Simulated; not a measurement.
Q: Charge is removed step by step from the 1s down level of the neon ion Ne+, starting from 1s(up 1, down 1) 2s2 2p5. All-electron calculation, scalar-relativistic Kohn-Sham, LDA (Slater exchange, Perdew-Wang correlation), spin-polarised, spherical densities, finite nucleus; open shells are filled with parallel spins first; Fermi nuclear charge, rms radius 3.0055 fm. Program: a radial shooting solver on a logarithmic mesh with Libxc functionals. At the starting occupation the eigenvalue is -847.74 eV. Estimate the energy to remove one whole electron from this level, the eigenvalue at the end, and how far E(n) bends from a straight line.

A: Delta-SCF 889.04 eV; final eigenvalue -920.52 eV; the deviation from the straight line is -9.692 eV at 0.5 electron removed, the largest on the grid computed. Slater's transition state (half an electron removed) gives 890.92 eV. Integrating minus the eigenvalue over the occupation (Janak's theorem) gives 888.99 eV. In this scalar-relativistic scheme the density is built from large components alone, so the theorem holds only approximately. The mean slope of the eigenvalue, de/dn, is 72.8 eV per electron.

Run times: 5 timed runs behind this needed 0.09 s of wall time each, on one thread (processor not recorded).
